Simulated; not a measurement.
All-electron atom: neutral polonium in [Xe] 4f14 5d9 6s2 6p5 (not the ground configuration).

Calculated with a radial shooting solver on a logarithmic mesh with Libxc functionals: Dirac Kohn-Sham, LDA (Slater exchange, Perdew-Wang correlation), spin-unpolarised, spherical densities, finite nucleus; open shells fill j = l - 1/2 first; Fermi nuclear charge, rms radius 5.5628 fm.

Energy parts (hartree):
part                       energy
total                 -22227.6386
kinetic                26074.2258
electron-nucleus      -56416.2523
Hartree                 8509.2022
exchange-correlation    -394.8143

Orbitals (lengths in bohr, moments of r in powers of bohr; <r^-3> diverges for s and p1/2; r(90%) holds 90 % of the orbital's charge):
1s1/2: occ. 2; eigenvalue (hartree) -3416.548; r(90%) 0.0286; <r^2> 0.0003362; <1/r> 105.0
2s1/2: occ. 2; eigenvalue (hartree) -616.3572; r(90%) 0.102; <r^2> 0.005025; <1/r> 26.09
2p1/2: occ. 2; eigenvalue (hartree) -592.9702; r(90%) 0.0887; <r^2> 0.003519; <1/r> 26.07
2p3/2: occ. 4; eigenvalue (hartree) -502.8062; r(90%) 0.101; <r^2> 0.004697; <r^-3> 25460; <1/r> 20.52
3s1/2: occ. 2; eigenvalue (hartree) -149.7222; r(90%) 0.248; <r^2> 0.03254; <1/r> 9.560
3p1/2: occ. 2; eigenvalue (hartree) -139.0397; r(90%) 0.240; <r^2> 0.02947; <1/r> 9.479
3p3/2: occ. 4; eigenvalue (hartree) -118.7863; r(90%) 0.263; <r^2> 0.03576; <r^-3> 6070; <1/r> 8.022
3d3/2: occ. 4; eigenvalue (hartree) -101.1493; r(90%) 0.237; <r^2> 0.02716; <r^-3> 1069; <1/r> 7.926
3d5/2: occ. 6; eigenvalue (hartree) -96.86809; r(90%) 0.243; <r^2> 0.02886; <r^-3> 863.4; <1/r> 7.607
4s1/2: occ. 2; eigenvalue (hartree) -34.94718; r(90%) 0.531; <r^2> 0.1549; <1/r> 4.073
4p1/2: occ. 2; eigenvalue (hartree) -30.26757; r(90%) 0.538; <r^2> 0.1564; <1/r> 3.967
4p3/2: occ. 4; eigenvalue (hartree) -25.23274; r(90%) 0.587; <r^2> 0.1870; <r^-3> 1516; <1/r> 3.460
4d3/2: occ. 4; eigenvalue (hartree) -17.58580; r(90%) 0.607; <r^2> 0.1923; <r^-3> 244.3; <1/r> 3.269
4d5/2: occ. 6; eigenvalue (hartree) -16.64588; r(90%) 0.623; <r^2> 0.2026; <r^-3> 192.4; <1/r> 3.157
4f5/2: occ. 6; eigenvalue (hartree) -6.68753; r(90%) 0.672; <r^2> 0.2159; <r^-3> 43.58; <1/r> 2.837
5s1/2: occ. 2; eigenvalue (hartree) -6.49218; r(90%) 1.15; <r^2> 0.7305; <1/r> 1.727
4f7/2: occ. 8; eigenvalue (hartree) -6.46749; r(90%) 0.681; <r^2> 0.2220; <r^-3> 41.20; <1/r> 2.795
5p1/2: occ. 2; eigenvalue (hartree) -4.83068; r(90%) 1.23; <r^2> 0.8237; <1/r> 1.610
5p3/2: occ. 4; eigenvalue (hartree) -3.81399; r(90%) 1.35; <r^2> 0.9987; <r^-3> 302.9; <1/r> 1.425
5d3/2: occ. 4; eigenvalue (hartree) -1.45076; r(90%) 1.69; <r^2> 1.479; <r^-3> 35.17; <1/r> 1.163
5d5/2: occ. 5; eigenvalue (hartree) -1.31850; r(90%) 1.75; <r^2> 1.580; <r^-3> 27.11; <1/r> 1.121
6s1/2: occ. 2; eigenvalue (hartree) -0.68936; r(90%) 2.90; <r^2> 4.497; <1/r> 0.6518
6p1/2: occ. 2; eigenvalue (hartree) -0.32119; r(90%) 3.61; <r^2> 6.722; <1/r> 0.5333
6p3/2: occ. 3; eigenvalue (hartree) -0.21737; r(90%) 4.21; <r^2> 9.036; <r^-3> 28.77; <1/r> 0.4560

The highest occupied level is 6p3/2 at -5.915 eV. Summed over all electrons, <r^2> = 77.48 bohr^2, which gives a Langevin (diamagnetic) susceptibility term of -61.4 x 10^-6 cm^3/mol. The electron density at the nucleus is 3.203e+06 e/bohr^3.

Cost: the run behind this took 0.17 s of wall time on one thread (processor not recorded).
